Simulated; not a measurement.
Two members of one family (Series InCl2X), computed with an electronic-structure code in the gas phase; def2 core potentials for I, In, no spin–orbit coupling. Binding counts from free atoms in the multiplicity of their measured ground term, without zero-point energy. The structures are stationary points that may keep the symmetry of their start.

First: InCl2I (singlet, charge 0, PBE0-D4/def2-SVP geometry).

Cartesian coordinates in Å:
```
In -0.001 0.025 -0.045
Cl 1.775 1.376 -0.708
Cl -1.807 -0.139 -1.503
I 0.034 -1.262 2.255
```

```
             level  HOMO (eV)  LUMO (eV)  gap (eV)  binding per atom (eV)
   PBE-D4/def2-SVP      -7.04      -3.81      3.23                   2.39
 PBE-D4/def2-TZVPD      -7.18      -3.96      3.22                   2.39
  PBE0-D4/def2-SVP      -8.25      -3.05      5.20                   2.35
 PBE0-D4/def2-TZVP      -8.32      -3.12      5.21                   2.37
PBE0-D4/def2-TZVPD      -8.34      -3.16      5.17                   2.37
```

Second: InCl2(CN) (singlet, charge 0, PBE0-D4/def2-SVP geometry).

```xyz
5

In   -0.069   -0.470    0.363
Cl    0.008   -0.213    2.662
Cl   -0.410   -2.594   -0.496
C     0.167    1.182   -0.913
N     0.304    2.095   -1.616
```

**Question.** Estimate how these quantities change from the first to the second (second minus first).

**Answer.** 
```tsv
level	Δ HOMO (eV)	Δ LUMO (eV)	Δ gap (eV)	Δ binding per atom (eV)
PBE-D4/def2-SVP	-0.96	0.29	1.25	1.43
PBE-D4/def2-TZVPD	-1.07	0.20	1.27	1.42
PBE0-D4/def2-SVP	-1.23	0.38	1.61	1.32
PBE0-D4/def2-TZVP	-1.33	0.30	1.62	1.30
PBE0-D4/def2-TZVPD	-1.33	0.29	1.62	1.30
```

Run times: 19 timed runs behind this (inputs of 4 to 5 atoms) took 0.75 to 19 s of wall time each (median 4.3 s), on 4 threads of Arm Neoverse V2. Among them: PBE-D4/def2-SVP single point (2 runs), 0.75 to 0.76 s each; PBE-D4/def2-TZVPD single point (3 runs), 2.4 to 4.3 s each; PBE0-D4/def2-TZVPD single point (4 runs), 3.8 to 19 s each; PBE0-D4/def2-TZVP single point (6 runs), 3.7 to 16 s each. Each time covers all that its run computed. The hosts were shared, so the times are rough. The program was a development build.
